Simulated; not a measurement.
**Nudged elastic band run: Cl2GaH4NO**

Input:

```yaml
crystal:
  periodic: [false, false, false]
  atoms:
    - { symbol: Ga, position_ang: [-0.621519, -0.136207, -0.586842] }
    - { symbol: "N", position_ang: [0.901636, 0.943804, -0.276956] }
    - { symbol: Cl, position_ang: [-0.23754, -2.097834, -1.463856] }
    - { symbol: Cl, position_ang: [-2.59066, 0.743716, -0.773177] }
    - { symbol: H, position_ang: [0.484484, -0.021174, 1.336924] }
    - { symbol: O, position_ang: [-0.342066, -0.588149, 1.463115] }
    - { symbol: H, position_ang: [1.701389, 0.714415, -0.881202] }
    - { symbol: H, position_ang: [0.73501, 1.954085, -0.366285] }
    - { symbol: H, position_ang: [-0.030633, -1.512656, 1.548181] }
basis:
  gaussian: { orbitals: def2-SVP }
hamiltonian:
  xc: pbe
neb:
  order_check: false
  images: 7
  f_tol: 0.05
  max_iterations: 60
  final_atoms:
    - { symbol: Ga, position_ang: [-0.64986006, -0.5001984, -0.20327088] }
    - { symbol: "N", position_ang: [0.88662397, 0.90260412, -0.18696197] }
    - { symbol: Cl, position_ang: [-0.00876919, -1.87162749, -1.78683208] }
    - { symbol: Cl, position_ang: [-2.3895325, 0.74418658, -0.67614121] }
    - { symbol: H, position_ang: [1.29982769, 0.88126729, 0.75697792] }
    - { symbol: O, position_ang: [-0.35720975, -0.97472697, 1.52608916] }
    - { symbol: H, position_ang: [1.61465411, 0.67026094, -0.87693624] }
    - { symbol: H, position_ang: [0.53469893, 1.85103322, -0.37869916] }
    - { symbol: H, position_ang: [-0.93033221, -1.70279928, 1.82567646] }
  initial_path:
    images:
      - { positions_ang: [[-0.621519, -0.136207, -0.586842], [0.901636, 0.943804, -0.276956], [-0.23754, -2.097834, -1.463856], [-2.59066, 0.743716, -0.773177], [0.484484, -0.021174, 1.336924], [-0.342066, -0.588149, 1.463115], [1.701389, 0.714415, -0.881202], [0.73501, 1.954085, -0.366285], [-0.030633, -1.512656, 1.548181]] }
      - { positions_ang: [[-0.68518485, -0.20084971, -0.61131808], [0.90373416, 0.93227089, -0.26364717], [-0.2644319, -2.09509286, -1.54234607], [-2.60516576, 0.72571706, -0.75648799], [0.48893745, 0.04571371, 1.22189516], [-0.33665394, -0.58148989, 1.45563014], [1.73470249, 0.69620069, -0.79858635], [0.75760515, 1.94220936, -0.32106115], [0.0065582, -1.46467924, 1.61582351]] }
      - { positions_ang: [[-0.7488507, -0.26549243, -0.63579416], [0.90583233, 0.92073778, -0.25033833], [-0.2913238, -2.09235172, -1.62083613], [-2.61967152, 0.70771811, -0.73979899], [0.49339089, 0.11260143, 1.10686633], [-0.33124189, -0.57483079, 1.44814528], [1.76801598, 0.67798638, -0.7159707], [0.7802003, 1.93033372, -0.27583731], [0.0437494, -1.41670249, 1.68346601]] }
      - { positions_ang: [[-0.81251655, -0.33013514, -0.66027024], [0.90793049, 0.90920466, -0.2370295], [-0.31821569, -2.08961058, -1.6993262], [-2.63417728, 0.68971917, -0.72310998], [0.49784434, 0.17948914, 0.99183749], [-0.32582983, -0.56817168, 1.44066042], [1.80132947, 0.65977207, -0.63335505], [0.80279546, 1.91845808, -0.23061346], [0.08094061, -1.36872573, 1.75110852]] }
      - { positions_ang: [[-0.8761824, -0.39477785, -0.68474632], [0.91002865, 0.89767155, -0.22372066], [-0.34510759, -2.08686944, -1.77781626], [-2.64868304, 0.67172023, -0.70642098], [0.50229778, 0.24637686, 0.87680865], [-0.32041778, -0.56151258, 1.43317556], [1.83464295, 0.64155776, -0.5507394], [0.82539061, 1.90658245, -0.18538962], [0.11813181, -1.32074898, 1.81875102]] }
      - { positions_ang: [[-0.81960181, -0.42113299, -0.56437746], [0.90417748, 0.89890469, -0.21453099], [-0.26102299, -2.03305895, -1.78007022], [-2.5838954, 0.68983682, -0.69885104], [0.70168026, 0.40509947, 0.84685097], [-0.32961577, -0.66481617, 1.45640396], [1.77964574, 0.64873356, -0.63228861], [0.75271769, 1.89269514, -0.233717], [-0.1439842, -1.41626156, 1.82048238]] }
      - { positions_ang: [[-0.76302123, -0.44748812, -0.4440086], [0.89832631, 0.90013783, -0.20534131], [-0.17693839, -1.97924847, -1.78232417], [-2.51910777, 0.7079534, -0.6912811], [0.90106273, 0.56382207, 0.81689328], [-0.33881376, -0.76811977, 1.47963236], [1.72464853, 0.65590935, -0.71383782], [0.68004477, 1.87880783, -0.28204439], [-0.4061002, -1.51177413, 1.82221374]] }
      - { positions_ang: [[-0.70644064, -0.47384326, -0.32363974], [0.89247514, 0.90137098, -0.19615164], [-0.09285379, -1.92543798, -1.78457812], [-2.45432013, 0.72606999, -0.68371115], [1.10044521, 0.72254468, 0.7869356], [-0.34801175, -0.87142337, 1.50286076], [1.66965132, 0.66308514, -0.79538703], [0.60737185, 1.86492053, -0.33037177], [-0.66821621, -1.60728671, 1.8239451]] }
      - { positions_ang: [[-0.64986006, -0.5001984, -0.20327088], [0.88662397, 0.90260412, -0.18696197], [-0.00876919, -1.87162749, -1.78683208], [-2.3895325, 0.74418658, -0.67614121], [1.29982769, 0.88126729, 0.75697792], [-0.35720975, -0.97472697, 1.52608916], [1.61465411, 0.67026094, -0.87693624], [0.53469893, 1.85103322, -0.37869916], [-0.93033221, -1.70279928, 1.82567646]] }
```

Run as:

```bash
$ dft run input.yaml --threads 2 --pin off --max-ram 3072MiB --backend cpu --events-out ev --progress --plain --runs-dir out
```

Output, in part (warnings, iteration lines, the closing report on the highest movable image, with atoms numbered from 0):

```
NEB end point (image 0): max|allowed force component| = 2.474e-2 eV/Å (the criterion of neb.relax_end_points is 1.000e-2)
NEB end point (image 8): max|allowed force component| = 2.328e-2 eV/Å (the criterion of neb.relax_end_points is 1.000e-2)
NEB iter   1: max|band force component| = 1.267e1 eV/Å  barrier→ = 0.7888 eV  barrier← = 1.4516 eV  Δτ_max = 0.1977 Å  (256 SCF iters)
NEB iter   2: max|band force component| = 1.629e0 eV/Å  barrier→ = 0.2050 eV  barrier← = 0.8677 eV  Δτ_max = 0.1925 Å  (222 SCF iters)
NEB iter   3: max|band force component| = 1.568e0 eV/Å  barrier→ = 0.2506 eV  barrier← = 0.9133 eV  Δτ_max = 0.0944 Å  (216 SCF iters)
NEB iter   4: max|band force component| = 1.059e0 eV/Å  barrier→ = 0.1082 eV  barrier← = 0.7709 eV  Δτ_max = 0.0946 Å  (200 SCF iters)
NEB iter   5: max|band force component| = 7.728e-1 eV/Å  barrier→ = 0.0761 eV  barrier← = 0.7389 eV  Δτ_max = 0.0943 Å  (201 SCF iters)
NEB iter   6: max|band force component| = 8.251e-1 eV/Å  barrier→ = 0.0889 eV  barrier← = 0.7517 eV  Δτ_max = 0.0384 Å  (201 SCF iters)
NEB iter   7: max|band force component| = 3.785e-1 eV/Å  barrier→ = 0.0862 eV  barrier← = 0.7489 eV  CI = image 2  Δτ_max = 0.0466 Å  (206 SCF iters)
NEB iter   8: max|band force component| = 2.953e-1 eV/Å  barrier→ = 0.0838 eV  barrier← = 0.7465 eV  CI = image 2  Δτ_max = 0.0473 Å  (204 SCF iters)
NEB iter   9: max|band force component| = 3.484e-1 eV/Å  barrier→ = 0.0807 eV  barrier← = 0.7435 eV  CI = image 2  Δτ_max = 0.0237 Å  (205 SCF iters)
NEB iter  10: max|band force component| = 1.473e-1 eV/Å  barrier→ = 0.0790 eV  barrier← = 0.7417 eV  CI = image 2  Δτ_max = 0.0473 Å  (209 SCF iters)
NEB iter  11: max|band force component| = 6.198e-2 eV/Å  barrier→ = 0.0777 eV  barrier← = 0.7405 eV  CI = image 2  Δτ_max = 0.0105 Å  (206 SCF iters)
NEB iter  12: max|band force component| = 2.421e-2 eV/Å  barrier→ = 0.0777 eV  barrier← = 0.7404 eV  CI = image 2  Δτ_max = 0.0000 Å  (406 SCF iters)
Total energy: -80990.26219950 eV, -2976.3372386603 hartree
Atom 0 at    -0.713820    -0.255647    -0.530644 Å, force     0.004753    -0.002087    -0.006900 eV/Å
Atom 1 at     0.856928     0.865177    -0.185374 Å, force    -0.000235    -0.005638    -0.004655 eV/Å
Atom 2 at    -0.274820    -2.089546    -1.612410 Å, force     0.004150     0.000584     0.004770 eV/Å
Atom 3 at    -2.612174     0.740057    -0.803973 Å, force    -0.004801     0.006807     0.003778 eV/Å
Atom 4 at     0.564450     0.169976     1.003952 Å, force    -0.001428     0.001581     0.001059 eV/Å
Atom 5 at    -0.286385    -0.527710     1.412982 Å, force    -0.002552     0.002788    -0.005246 eV/Å
Atom 6 at     1.703993     0.632322    -0.718702 Å, force    -0.003128     0.002624     0.002295 eV/Å
Atom 7 at     0.725470     1.884192    -0.214588 Å, force     0.000862     0.001008    -0.000452 eV/Å
Atom 8 at     0.036459    -1.418823     1.648659 Å, force     0.002379    -0.007667     0.005351 eV/Å
Dipole moment:     0.739764     0.189488     0.295913 e Å
```

It converged. A vibrational analysis at the climbing image gives one clearly imaginary mode, 724i cm⁻¹: a first-order saddle point. The orbitals stay closed-shell, which can raise the energy where a bond breaks towards radicals; this wasn't checked here.

Final band (atoms are numbered from 1 in the order of the input):

| image | path coordinate (Å) | energy (kcal/mol) | H5–O6 (Å) | N2–H5 (Å) |
| --- | --- | --- | --- | --- |
| 0 | 0.00 | 0.0 | 1.01 | 1.93 |
| 1 | 0.29 | 0.4 | 1.04 | 1.70 |
| 2 | 0.58 | 1.8 | 1.17 | 1.41 |
| 3 | 0.90 | -4.0 | 1.50 | 1.14 |
| 4 | 1.22 | -10.2 | 1.84 | 1.05 |
| 5 | 1.54 | -12.7 | 2.10 | 1.04 |
| 6 | 1.86 | -14.1 | 2.29 | 1.03 |
| 7 | 2.19 | -15.0 | 2.46 | 1.03 |
| 8 | 2.51 | -15.3 | 2.60 | 1.03 |

The run took 2.3 min on 2 threads of Intel(R) Xeon(R) Platinum 8488C (Sapphire Rapids) (shared host), peak memory 0.19 GiB.
